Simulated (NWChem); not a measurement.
System: GaNH$_{4}$Cl$_{2}$; SMILES of its parts N.[Cl][GaH][Cl]

NWChem input:

```
start job
memory heap 200 mb stack 900 mb global 1100 mb
geometry units angstroms noautosym nocenter noautoz
  Ga    -0.090322     0.535441     0.013618
  H     -0.361714     2.054567     0.225016
  Cl     0.796090    -0.619577     1.646738
  Cl     0.527171    -0.165084    -1.964962
  N     -1.940327    -0.457220     0.026535
  H     -2.765674     0.127204     0.161526
  H     -2.027272    -0.947378    -0.866175
  H     -1.905048    -1.153600     0.773905
end
basis spherical
  Ga library 6-31g*
  H library 6-31g*
  Cl library 6-31g*
  N library 6-31g*
end
dft
  xc hfexch
  iterations 150
end
property
  shielding 6 1 2 3 5 6 7
end
task dft property
```

All runs use the structure optimised with PBE0/def2-SVP.

GIAO values for the isolated, static molecule; σ is the absolute isotropic shielding, δ = σ(reference) − σ with the isolated reference molecule computed at the same levels (1H: tetramethylsilane, 15N: ammonia).

Atoms are numbered as in the input.

Q: What results follow from this input? (Hartree-Fock/6-31G* (spherical d), GIAO.) Quantities: σ Ga1 (ppm); δ H2 (ppm); σ Cl3 (ppm); δ N5 (ppm); δ H6 (rotor mean) (ppm).

A: 
```json
{
 "σ Ga1 (ppm)": "1795.5",
 "δ H2 (ppm)": "4.95",
 "σ Cl3 (ppm)": "1032.8",
 "δ N5 (ppm)": "24.8",
 "δ H6 (rotor mean) (ppm)": "1.94"
}
```
